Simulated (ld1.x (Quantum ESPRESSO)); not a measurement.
Transferability test, ultrasoft potential for rubidium

ld1.x (Quantum ESPRESSO) 7.5 input, shortened:

```
&input
   title='Rb', zed=37., rel=2, dft='PBE', iswitch=3,
   config='[Kr] 4d0 5s0.5 5p0', rel_dist='average'
 /
 &inputp
   pseudotype=3, tm=.true., lloc=-1, rcloc=2.65,
   nlcc=.true., new_core_ps=.true., rcore=2.10,
   which_augfun='PSQ', rmatch_augfun_nc=.true.
 /
6
4S  1  0   2.00   0.00  1.90  2.20  0.0
5S  2  0   0.50   0.00  1.90  2.20  0.0
4P  2  1   6.00   0.00  2.65  3.10  0.0
5P  3  1   0.00   0.00  2.65  3.10  0.0
4D  3  2   0.00   0.00  3.50  4.65  0.0
4D  3  2   0.00   0.40  3.50  4.65  0.0
 &test
   configts(1)='4s2 4p6 4d0 5s0.5 5p0'
 /
```

Open shells are filled in proportion to 2j + 1 (rel_dist='average').

Energies are relative to the spin-unpolarised reference configuration 4s2 4p6 4d0 5s0.5 5p0; without spin polarisation the order of configurations can differ from experiment. Not all tests gave a result: test run stopped at test 4 of 7 (negative rho).

Its overlap operator is not positive definite in a basis up to 400 Ry (lowest eigenvalue s -0.34, p1/2 -0.51, p3/2 -0.80, d3/2 -1.73, d5/2 -1.69), so the file is unfit for use: the generalised eigenproblem breaks down once the basis is large enough, and its test numbers describe a broken file.

| valence configuration | charge | ΔE all-electron (eV) | error AE − PS (meV) |
| --- | --- | --- | --- |
| 4s2 4p6 4d0 5s1 5p0 | 0 | -1.578 | +0.1 |
| 4s2 4p6 4d0 5s0 5p0 | +1 | 2.576 | +0.7 |
| 4s2 4p6 4d0 5s0 5p1 | 0 | -0.059 | -2.1 |

Levels in the configuration 4s2 4p6 4d0 5s0 5p0:

```csv
level,all-electron (eV),pseudo (eV)
4s j=1/2,-37.617,-37.589
4p j=1/2,-22.247,-22.222
4p j=3/2,-21.360,-21.336
```

The ghost test of this file was not conclusive.

Cost: the run behind this took 4.2 s of wall time on one thread (processor not recorded).
